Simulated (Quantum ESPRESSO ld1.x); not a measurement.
ld1.x (Quantum ESPRESSO 7.5) input

```
 &input
    atom='Po',
    iswitch=1,
    rel=1,
    lsd=1,
    dft='PW',
    config='[Kr] 4d10 4f14 5s2 5p1 5f2',
    verbosity='high',
    prefix='ld1',
    max_out_wfc=37,
    file_charge='ld1.rho',
 /
```

It prints:

```
     Program LD1 v.7.5 starts

     --------------------------- All-electron run ----------------------------

     scalar relativistic calculation

     atomic number is 84.00
     dft =PW   lsd =1 sic =0 latt =0  beta=0.20 tr2=1.0E-14
     Exchange-correlation= PW
                           (   1   4   0   0   0   0   0)
     mesh =2131 r(mesh) = 100.40211 a.u. xmin = -8.00 dx = 0.00800
     1 Ry =  13.60569312 eV, c = 137.03599908

     n l     nl                  e(Ry)          e(Ha)          e(eV)
     1 0     1S 1( 1.00)   -6885.094253348   -3442.547126674 -93676.4795339
     2 0     2S 1( 1.00)   -1269.777009742    -634.888504871 -17276.1963292
     2 1     2P 1( 3.00)   -1088.175164187    -544.087582094 -14805.3773480
     3 0     3S 1( 1.00)    -332.348023699    -166.174011849  -4521.8252205
     3 1     3P 1( 3.00)    -280.650585681    -140.325292841  -3818.4457436
     4 0     4S 1( 1.00)    -101.307873640     -50.653936820  -1378.3638397
     4 1     4P 1( 3.00)     -84.288801983     -42.144400991  -1146.8075735
     3 2     3D 1( 5.00)    -229.622757786    -114.811378893  -3124.1767765
     4 2     4D 1( 5.00)     -65.125302913     -32.562651457   -886.0748860
     4 3     4F 1( 7.00)     -44.033918207     -22.016959104   -599.1119781
     5 0     5S 1( 1.00)     -41.747214872     -20.873607436   -567.9997943
     5 1     5P 1( 1.00)     -36.094842734     -18.047421367   -491.0953536
     5 3     5F 1( 2.00)     -22.250246767     -11.125123383   -302.7300294
     1 0     1S 2( 1.00)   -6885.075991507   -3442.537995754 -93676.2310689
     2 0     2S 2( 1.00)   -1269.764160236    -634.882080118 -17276.0215027
     2 1     2P 2( 3.00)   -1088.158721985    -544.079360992 -14805.1536404
     3 0     3S 2( 1.00)    -332.304159685    -166.152079842  -4521.2284202
     3 1     3P 2( 3.00)    -280.605302794    -140.302651397  -3817.8296385
     4 0     4S 2( 1.00)    -101.261341963     -50.630670982  -1377.7307440
     4 1     4P 2( 3.00)     -84.239957490     -42.119978745  -1146.1430103
     3 2     3D 2( 5.00)    -229.584441291    -114.792220645  -3123.6554540
     4 2     4D 2( 5.00)     -65.068266285     -32.534133143   -885.2988631
     4 3     4F 2( 7.00)     -43.958779051     -21.979389526   -598.0896578
     5 0     5S 2( 1.00)     -41.438700920     -20.719350460   -563.8022481
     5 1     5P 2( 0.00)     -35.739500576     -17.869750288   -486.2606772
     5 3     5F 2( 0.00)     -21.849795704     -10.924897852   -297.2816152

     final scf error:  2.9E-15 reached in  22 iterations

     Etot =  -44071.866941 Ry,  -22035.933471 Ha, -599628.296963 eV
     Total magnetization:    3.00 Bohr mag.

     Ekin =   50216.700666 Ry,   25108.350333 Ha,  683233.018904 eV
     Encl = -108235.904730 Ry,  -54117.952365 Ha,-1472624.504646 eV
     Eh   =   14695.429987 Ry,    7347.714993 Ha,  199941.510709 eV
     Exc  =    -748.092864 Ry,    -374.046432 Ha,  -10178.321931 eV

     normalization and overlap integrals

     s(1S/1S) =  1.000000  <r> =   0.0155  <r2> =    0.0003  r(max) =   0.0095
     s(1S/2S) = -0.043268
     s(1S/3S) = -0.018985
     s(1S/4S) = -0.009529
     s(1S/5S) = -0.004909
     s(2S/2S) =  1.000000  <r> =   0.0654  <r2> =    0.0051  r(max) =   0.0553
     s(2S/3S) = -0.012322
     s(2S/4S) = -0.005886
     s(2S/5S) = -0.002998
     s(2P/2P) =  1.000000  <r> =   0.0597  <r2> =    0.0044  r(max) =   0.0464
     s(2P/3P) = -0.009515
     s(2P/4P) = -0.004323
     s(2P/5P) = -0.002179
     s(3S/3S) =  1.000000  <r> =   0.1687  <r2> =    0.0326  r(max) =   0.1552
     s(3S/4S) = -0.004328
     s(3S/5S) = -0.002121
     s(3P/3P) =  1.000000  <r> =   0.1710  <r2> =    0.0339  r(max) =   0.1565
     s(3P/4P) = -0.003613
     s(3P/5P) = -0.001752
     s(4S/4S) =  1.000000  <r> =   0.3688  <r2> =    0.1534  r(max) =   0.3483
     s(4S/5S) = -0.001519
     s(4P/4P) =  1.000000  <r> =   0.3933  <r2> =    0.1756  r(max) =   0.3683
     s(4P/5P) = -0.001277
     s(3D/3D) =  1.000000  <r> =   0.1549  <r2> =    0.0281  r(max) =   0.1271
     s(3D/4D) = -0.002660
     s(4D/4D) =  1.000000  <r> =   0.4099  <r2> =    0.1933  r(max) =   0.3743
     s(4F/4F) =  1.000000  <r> =   0.4155  <r2> =    0.2028  r(max) =   0.3293
     s(4F/5F) = -0.000677
     s(5S/5S) =  1.000000  <r> =   0.7509  <r2> =    0.6273  r(max) =   0.7270
     s(5P/5P) =  1.000000  <r> =   0.8170  <r2> =    0.7443  r(max) =   0.7876
     s(5F/5F) =  1.000000  <r> =   1.0313  <r2> =    1.2052  r(max) =   0.9932
     s(1S/1S) =  1.000000  <r> =   0.0155  <r2> =    0.0003  r(max) =   0.0095
     s(1S/2S) = -0.043268
     s(1S/3S) = -0.018986
     s(1S/4S) = -0.009528
     s(1S/5S) = -0.004942
     s(2S/2S) =  1.000000  <r> =   0.0654  <r2> =    0.0051  r(max) =   0.0553
     s(2S/3S) = -0.012322
     s(2S/4S) = -0.005886
     s(2S/5S) = -0.003018
     s(2P/2P) =  1.000000  <r> =   0.0597  <r2> =    0.0044  r(max) =   0.0464
     s(2P/3P) = -0.009515
     s(2P/4P) = -0.004324
     s(2P/5P) = -0.002193
     s(3S/3S) =  1.000000  <r> =   0.1687  <r2> =    0.0326  r(max) =   0.1552
     s(3S/4S) = -0.004328
     s(3S/5S) = -0.002136
     s(3P/3P) =  1.000000  <r> =   0.1710  <r2> =    0.0339  r(max) =   0.1565
     s(3P/4P) = -0.003613
     s(3P/5P) = -0.001763
     s(4S/4S) =  1.000000  <r> =   0.3688  <r2> =    0.1534  r(max) =   0.3483
     s(4S/5S) = -0.001528
     s(4P/4P) =  1.000000  <r> =   0.3932  <r2> =    0.1754  r(max) =   0.3683
     s(4P/5P) = -0.001285
     s(3D/3D) =  1.000000  <r> =   0.1549  <r2> =    0.0281  r(max) =   0.1271
     s(3D/4D) = -0.002662
     s(4D/4D) =  1.000000  <r> =   0.4095  <r2> =    0.1929  r(max) =   0.3743
     s(4F/4F) =  1.000000  <r> =   0.4144  <r2> =    0.2016  r(max) =   0.3293
     s(4F/5F) = -0.000677
     s(5S/5S) =  1.000000  <r> =   0.7479  <r2> =    0.6226  r(max) =   0.7212
     s(5P/5P) =  1.000000  <r> =   0.8139  <r2> =    0.7392  r(max) =   0.7876
     s(5F/5F) =  1.000000  <r> =   1.0325  <r2> =    1.2094  r(max) =   0.9853

     ------------------------ End of All-electron run ------------------------
```

Run on one thread of a shared host, so times are rough (Intel(R) Xeon(R) Processor @ 2.60GHz): 0.77 s of CPU time, 0.78 s wall, 22 iterations on 2131 mesh points.
